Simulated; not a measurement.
Reactions of C$_{4}$H$_{8}$F$_{2}$ (`CC(F)CCF`).

Computed with an electronic-structure code on PBE0-D4/def2-TZVP structures; ΔE is electronic, products minus reactants. CCSD(T)/CBS is the MP2 limit (def2-TZVPP, def2-QZVPP) plus CCSD(T) − MP2 in def2-TZVPP, frozen cores. This one scheme is used for every species, atoms too. For atomizations the MP2-based limit and the directly extrapolated one differ by several kJ/mol either way, and by 10 to 25 for some Ge, Se and Sn compounds, so smaller differences from it don't rank the levels. DFT in def2-TZVPP. B3LYP here is the variant with VWN-RPA as its local correlation; programs differ in this. No spin–orbit coupling; open shells (•) take unrestricted orbitals. Spin–orbit coupling would lower the free atoms: a little for C, F. def2 core potentials past Kr. For I outer-core shells are correlated without core-valence functions, so the limit isn't a true one: a few kJ/mol of doubt a bond, and 10 to 20 or more in all where bonds break to atoms. One conformer a species, not always the lowest.

```json
{"reaction": "`CC(F)CCF` + H₂ → `CC(C)F` + `CF`", "CCSD/CBS(def2) (eV)": "-0.50", "B3LYP-D4 (eV)": "-0.50", "B2PLYP (eV)": "-0.53", "HF/CBS(def2) (eV)": "-0.69", "CCSD(T)/CBS(def2) (eV)": "-0.46"}
{"reaction": "`CC(F)CCF` → `CCC(F)CF`", "CCSD/CBS(def2) (eV)": "0.12", "B3LYP-D4 (eV)": "0.12", "B2PLYP (eV)": "0.12", "HF/CBS(def2) (eV)": "0.11", "CCSD(T)/CBS(def2) (eV)": "0.12"}
{"reaction": "`CC(F)CCF` + HI → `FCCI` + `CCF`", "CCSD/CBS(def2) (eV)": "0.21", "B3LYP-D4 (eV)": "0.21", "B2PLYP (eV)": "0.20", "HF/CBS(def2) (eV)": "0.24", "CCSD(T)/CBS(def2) (eV)": "0.20"}
{"reaction": "`CC(F)CCF` → `FCCCF` + `[CH2]` (triplet)", "CCSD/CBS(def2) (eV)": "4.60", "B3LYP-D4 (eV)": "4.61", "B2PLYP (eV)": "4.59", "HF/CBS(def2) (eV)": "3.16", "CCSD(T)/CBS(def2) (eV)": "4.71"}
{"reaction": "`CC(F)CCF` → `CC(F)CF` + `[CH2]` (triplet)", "CCSD/CBS(def2) (eV)": "4.52", "B3LYP-D4 (eV)": "4.53", "B2PLYP (eV)": "4.52", "HF/CBS(def2) (eV)": "3.09", "CCSD(T)/CBS(def2) (eV)": "4.63"}
{"reaction": "`CC(F)CCF` + `OB(O)[SiH3]` → `OB([SiH3])OCF` + `CC(C)F`", "CCSD/CBS(def2) (eV)": "0.25", "B3LYP-D4 (eV)": "0.17", "B2PLYP (eV)": "0.19", "HF/CBS(def2) (eV)": "0.14", "CCSD(T)/CBS(def2) (eV)": "0.24"}
{"reaction": "`CC(F)CCF` → 4 C• + 2 F• + 8 H•", "CCSD/CBS(def2) (eV)": "56.57", "B3LYP-D4 (eV)": "57.28", "B2PLYP (eV)": "56.78", "HF/CBS(def2) (eV)": "42.65", "CCSD(T)/CBS(def2) (eV)": "57.32"}
{"reaction": "`CC(F)CCF` → `CC(C)F` + `[CH]F`", "CCSD/CBS(def2) (eV)": "3.86", "B3LYP-D4 (eV)": "3.85", "B2PLYP (eV)": "3.85", "HF/CBS(def2) (eV)": "3.41", "CCSD(T)/CBS(def2) (eV)": "3.88"}
{"reaction": "`CC(F)CCF` + `C=N` → `C=NC(C)F` + `CCF`", "CCSD/CBS(def2) (eV)": "-0.05", "B3LYP-D4 (eV)": "-0.13", "B2PLYP (eV)": "-0.12", "HF/CBS(def2) (eV)": "-0.10", "CCSD(T)/CBS(def2) (eV)": "-0.05"}
{"reaction": "`CC(F)CCF` + H₂ → `CCCCF` + H–F", "CCSD/CBS(def2) (eV)": "-0.89", "B3LYP-D4 (eV)": "-0.75", "B2PLYP (eV)": "-0.80", "HF/CBS(def2) (eV)": "-0.83", "CCSD(T)/CBS(def2) (eV)": "-0.86"}
```

Largest T1 diagnostic: 0.018, for `[CH]F`.

Wall times of runs on species here (2 to 14 atoms): PBE0-D4/def2-TZVPP single point (18 runs), 0.05 to 3.7 s each on 2 to 4 threads; B3LYP-D4/def2-TZVPP single point (18 runs), 0.1 to 6 s each on 2 to 4 threads; CCSD(T)/def2-QZVPP single point (7 runs), 0.15 to 21 s each on 2 threads; MP2/def2-QZVPP single point (11 runs), 10 to 45 s each on 2 to 4 threads; CCSD(T)/def2-TZVPP single point (18 runs), 0.1 s to 5.5 min each on 2 to 4 threads; PBE0-D4/def2-TZVP vibrational analysis (17 runs), 0.15 s to 3.5 min each on 2 to 4 threads. They ran on various AMD EPYC, Arm Neoverse and Intel Xeon processors (where recorded). Some hosts were shared, so the times are rough. The program was a development build.
